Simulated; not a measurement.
Values are calculated unless marked as measured or tabulated.
Task: The mean radii <r> (bohr) of the occupied orbitals of an atom or ion are listed with their occupations. Level of theory: non-relativistic Kohn-Sham, TPSS, spin-polarised, spherical densities, point nucleus; meta-GGA in the generalised Kohn-Sham scheme (a radial shooting solver on a logarithmic mesh with Libxc functionals).

| orbital | occ. | <r> |
|---|---|---|
| 1s down | 1 | 0.01425 |
| 1s up | 1 | 0.01425 |
| 2s up | 1 | 0.05933 |
| 2s down | 1 | 0.05933 |
| 2p up | 3 | 0.04995 |
| 2p down | 3 | 0.04995 |
| 3s up | 1 | 0.1461 |
| 3s down | 1 | 0.1461 |
| 3p up | 3 | 0.1381 |
| 3p down | 3 | 0.1381 |
| 3d up | 5 | 0.1190 |
| 3d down | 5 | 0.1190 |
| 4s up | 1 | 0.3038 |
| 4s down | 1 | 0.3037 |
| 4p up | 3 | 0.3012 |
| 4p down | 3 | 0.3011 |
| 4d up | 5 | 0.2931 |
| 4d down | 5 | 0.2930 |
| 4f up | 7 | 0.2723 |
| 4f down | 7 | 0.2722 |
| 5s up | 1 | 0.5982 |
| 5s down | 1 | 0.5977 |
| 5p up | 3 | 0.6137 |
| 5p down | 3 | 0.6133 |
| 5d up | 5 | 0.6506 |
| 5d down | 5 | 0.6506 |
| 5f up | 7 | 0.7432 |
| 5f down | 2 | 0.7463 |
| 6s up | 1 | 1.177 |
| 6s down | 1 | 1.185 |
| 6p up | 3 | 1.243 |
| 6p down | 3 | 1.252 |

Name the element and its charge. Open shells, if any, are filled with parallel spins first.

Result: Z = 106, seaborgium, charge +11: Sg11+ in [Rn] 5f9. The 1s radius gives Z: for a bare nucleus <r> = 1.5/Z, 0.01415 bohr for Z = 106, and screening makes it slightly larger (0.01425 here). The occupations add up to 95, and the charge is Z minus that.

The run behind this needed 0.27 s of wall time on one thread (processor not recorded).
